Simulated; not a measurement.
Charge is removed step by step from the 6d up level of Np+, starting from [Rn] 5f4 6d(up 1, down 0) 7s1. Method: scalar-relativistic Kohn-Sham, r2SCAN, spin-polarised, spherical densities, finite nucleus; open shells are filled with parallel spins first (spin-orbit coupling, left out, can overturn this in heavy ions); meta-GGA in the generalised Kohn-Sham scheme; Fermi nuclear charge, rms radius 5.7436 fm; computed with a radial shooting solver on a logarithmic mesh with Libxc functionals.

removed (e),E - E(0) (eV),eigenvalue (eV),E minus straight line (eV)
0,0.000,-8.487,0.000
0.125,1.114,-9.347,-0.392
0.25,2.336,-10.222,-0.675
0.375,3.669,-11.112,-0.848
0.5,5.114,-12.015,-0.909
0.625,6.672,-12.931,-0.856
0.75,8.346,-13.860,-0.688
0.875,10.136,-14.801,-0.403
1,12.045,-15.756,0.000

Removing the whole electron costs 12.045 eV by Delta-SCF, against 8.487 eV from minus the eigenvalue at the starting occupation. Slater's transition state (half an electron removed) gives 12.015 eV. Integrating minus the eigenvalue over the occupation (Janak's theorem) gives 12.050 eV. In this scalar-relativistic scheme the density is built from large components alone, so the theorem holds only approximately. The mean slope of the eigenvalue, de/dn, is 7.27 eV per electron.

Timing: 9 timed runs behind this took 0.28 to 0.31 s of wall time each (median 0.3 s), on one thread (processor not recorded).
